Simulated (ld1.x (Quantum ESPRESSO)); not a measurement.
**protactinium: variants of one TM potential**

Base potential:

```
Element                 : protactinium (Pa)
Generator               : ld1.x (Quantum ESPRESSO) 7.5
Type                    : norm-conserving Troullier–Martins (Kleinman–Bylander form)
Functional              : PBE
Relativity              : non-relativistic
Frozen core             : [Rn]
Valence charge          : 5
Reference configuration : 5f2 6d1 7s1 7p0 (charge +1)
Partial waves           : 7s (bound): rc 3.20 bohr; 7p (bound, empty): rc 3.90 bohr; 6d (bound): rc 2.25 bohr; 5f (bound): rc 1.85 bohr
Local potential         : the f channel
Core correction         : a·sin(br)/r model core inside 1.20 bohr
```

Cutoffs, loose and tight: the cutoffs (Ry, on a coarse ladder) from which the occupation-weighted sum of valence levels, in a spherical-Bessel basis at the reference potential, stays within 10 and 1 mRy of its value at 400 Ry. They do not see the model core or the augmentation charge, which bear on the density cutoff. Test errors are all-electron minus pseudo excitation energies from the reference, over the configurations 5f2 6d1 7s2 7p0; 5f2 6d1 7s0 7p0; 5f2 6d0 7s0 7p0; 5f2 6d2 7s1 7p0; 5f3 6d0 7s2 7p0; 5f2 6d2 7s0 7p0; 5f1 6d2 7s1 7p0. A dash means not determined; rows that change the core or the reference have their own tests. The largest error is taken over the tests solved by every variant that gives reliable tests at all: 5f2 6d0 7s0 7p0; 5f2 6d1 7s2 7p0; 5f3 6d0 7s2 7p0.

A true bound ghost makes a file unfit for plane-wave use even where its test errors are small: the radial tests pick states by their node count and pass the ghost by. Where a test does run into it, the solver fails or the error is huge.

| change | outcome | cutoff, loose | cutoff, tight | bound ghosts | largest test error (meV) |
| --- | --- | --- | --- | --- | --- |
| base | generated | 80 Ry | 100 Ry | s, p, d | -490 |
| core correction a·sin(br)/r model core inside 0.74 bohr | generated | 80 Ry | 100 Ry | s, p, d | -496 |
| core correction a·sin(br)/r model core inside 0.96 bohr | generated | 80 Ry | 100 Ry | s, p, d | -496 |
| core correction a·sin(br)/r model core inside 1.10 bohr | generated | 80 Ry | 100 Ry | s, p, d | -495 |
| core correction a·sin(br)/r model core inside 1.28 bohr | generated | 80 Ry | 100 Ry | s, p, d | -485 |
| core correction a·sin(br)/r model core inside 1.46 bohr | generated | 80 Ry | 100 Ry | s, p, d | -467 |
| core correction a·sin(br)/r model core inside 1.72 bohr | generated | 80 Ry | 100 Ry | s, p, d | -449 |
| core correction a·sin(br)/r model core inside 1.90 bohr | generated | 80 Ry | 100 Ry | s, p, d | -438 |
| core correction a·sin(br)/r model core inside 2.06 bohr | generated | 80 Ry | 100 Ry | s, p, d | -427 |
| core correction a·sin(br)/r model core inside 2.24 bohr | generated | 80 Ry | 100 Ry | s, p, d | -408 |

Problem. What comes out with this change to the base: core correction none?

Solution. outcome: generated; cutoff, loose: 80 Ry; cutoff, tight: 100 Ry; bound ghosts: s, p, d; largest test error (meV): +559.

Time and hardware: 11 timed runs behind this needed 3.6 to 6.7 s of wall time each (median 4.1 s), on one thread (processor not recorded).
